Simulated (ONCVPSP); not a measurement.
An all-electron radial function and its pseudo partner (lawrencium (Lr))

Columns: radius, all-electron u(r) and pseudo u(r) of the 6s shell (level -97.09 eV) of lawrencium in the configuration [Xe] 4f14 5d10 5f14 6s2 6p6; PBEsol, scalar-relativistic, ONCV scheme, ONCVPSP 4.0.1.

```csv
r (bohr),all-electron,pseudo
0.095,-0.3095,0.1237
0.190,0.4130,0.2467
0.285,0.0707,0.3682
0.380,-0.5171,0.4866
0.475,-0.5938,0.5995
0.570,-0.2610,0.7038
0.665,0.2024,0.7958
0.760,0.6135,0.8716
0.855,0.9024,0.9276
0.950,1.0647,0.9611
1.045,1.1237,0.9706
1.140,1.1088,0.9566
1.235,1.0464,0.9207
1.330,0.9569,0.8664
1.425,0.8549,0.7977
1.520,0.7505,0.7194
1.615,0.6498,0.6360
1.710,0.5563,0.5520
1.805,0.4720,0.4713
1.900,0.3974,0.3973
1.995,0.3325,0.3324
2.090,0.2767,0.2766
2.185,0.2291,0.2290
2.280,0.1889,0.1888
2.375,0.1552,0.1552
2.470,0.1271,0.1271
```

Problem. How many radial nodes do the two functions have?

Solution. The all-electron 6s function has n − l − 1 = 5 (the table is too coarse to show those close to the nucleus); the pseudo-wave has 0, since the states of the same l below it are removed with the core.

Problem. At about which radius was the pseudo-wave matched?

Solution. 1.90 bohr, where the columns begin to agree (steps of 0.10 bohr).

Problem. Where does each function peak?

Solution. Outermost all-electron maximum near 1.04 bohr, pseudo maximum near 1.04 bohr (to the table’s step).

Problem. Is the pseudo-wave norm-conserving?

Solution. Yes: the ONCV scheme keeps the norm inside the radius equal to the all-electron one, which fixes the energy derivative of the logarithmic derivative at the level.

Timing: the ONCVPSP run behind this took 6.5 s (wall time) on one thread (processor not recorded).
